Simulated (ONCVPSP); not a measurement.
**Building the ONCV potential for mercury (Hg) (PBE, scalar-relativistic).**

mercury, optimised norm-conserving Vanderbilt (ONCV), made with ONCVPSP 4.0.1 (PBE, scalar-relativistic). Core [Xe], reference 4f14 5d10 6s2. Waves: 6s: rc 2.00 bohr, ncon 4, nbas 7, qcut 2.6 1/bohr, 2 projectors, debl 3.1 Ha; p scattering state at 0.39 Ha: rc 1.95 bohr, ncon 4, nbas 9, qcut 3.4 1/bohr, 1 projector; 5d: rc 1.25 bohr, ncon 3, nbas 7, qcut 8.9 1/bohr, 2 projectors, debl 3.2 Ha; 4f: rc 0.55 bohr, ncon 3, nbas 8, qcut 27 1/bohr, 2 projectors, debl 2.6 Ha. Local part: polynomial inside 0.35 bohr (lpopt 5, dvloc0 2 Ha). Core correction: Teter function, fcfact 2.25, rcfact 1.6.

In the f channel the program set the typed energies aside and used -3.524, 0.250 Ha.

All-electron outer shells of the reference configuration (PBE, scalar-relativistic, ld1.x):

| shell | level (eV) | outermost node (bohr) | outermost maximum (bohr) |
| --- | --- | --- | --- |
| 4f | -95.89 | – | 0.37 |
| 5p | -66.52 | 0.51 | 0.93 |
| 5d | -9.86 | 0.55 | 1.17 |
| 6s | -6.82 | 1.08 | 2.21 |

Problem. Estimate the cutoffs (Ha) at which the residual kinetic energy of the hardest occupied pseudo-wave falls to 1 and 0.1 mHa per electron.

Solution. 343 Ha and 733 Ha.

Problem. What does a ghost test show?

Solution. Ghosts flagged at negative energy: s at -2860.7 eV, s at -722.4 eV, p at -1999.4 eV, p at -364.4 eV, d at -381.5 eV; GHOST(+) flagged for s at 25.5 eV, p at 32.8 eV. A true bound ghost makes a file unfit for plane-wave use.

Problem. Which valence shell sets the plane-wave cutoff?

Solution. 4f: 343 Ha for 1 mHa per electron, against 21 Ha for 5d.

Its largest configuration-test error is -68 meV (4f14 5d9 6s0). 1 of 4 tests not solved or not reliable.

Cost: the ONCVPSP run behind this took 6.8 s (wall time) on one thread (processor not recorded).
